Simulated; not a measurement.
Relaxation path of CH6Cl2Si2 (intended: SMILES C[Si]([SiH3])(Cl)Cl) (H6 moved onto Si3). Level of theory: B3LYP (VWN5)-D3(BJ)/def2-TZVP, restricted.

```xyz
11

C     -1.9173    -0.7196    -0.1317
Si    -0.6406     0.6414    -0.1583
Si     1.3482    -0.1984     0.4095
Cl    -1.1813     2.1344     1.2058
Cl    -0.5283     1.4577    -2.0826
H      1.1798     0.4933    -0.8766
H     -1.6288    -1.5108    -0.8538
H     -1.9747    -1.1524     0.8881
H      2.3538     0.8740     0.3885
H      1.7240    -1.2475    -0.5496
H      1.2653    -0.7721     1.7607
```
Charge 0, spin multiplicity 1.

Energy above the end point at the optimiser's evaluations (trial steps that it rejected included):

```
evaluation | kcal/mol
        1 | ############################## 70.80
        2 | ################### 44.47
        3 | ########### 25.63
        4 | ####### 15.71
        5 | #### 9.45
        6 | ## 4.61
        7 | # 2.42
        8 |  1.13
        9 |  0.35
       10 |  0.40
       11 |  0.23
       12 |  0.12
       13 |  0.09
       14 |  0.03
       15 |  0.01
       16 |  0.00
       17 |  0.00
```

Distances along the way (Å):

```tsv
evaluation	Si2–H6	C1–H6	Si2–Si3	Si3–H6
1	1.96	3.41	2.23	1.47
4	1.79	2.99	2.79	1.61
7	2.30	3.22	3.44	1.49
10	2.89	3.68	3.80	1.48
13	2.87	3.65	3.72	1.49
17	2.88	3.58	3.67	1.48
```

Outcome: it ends as a complex of CH2Cl2Si + H4Si (closest contact Si2···H6 2.9 Å), SMILES C=[Si](Cl)Cl.[SiH4]; very flat minimum (lowest mode 16 cm⁻¹; its symmetry is not resolved) (C1). Distances between the pieces and their soft modes are only loosely converged. Another start of this set ends 56.8 kcal/mol lower at this level (the intended structure, SMILES C[Si]([SiH3])(Cl)Cl; Cs).
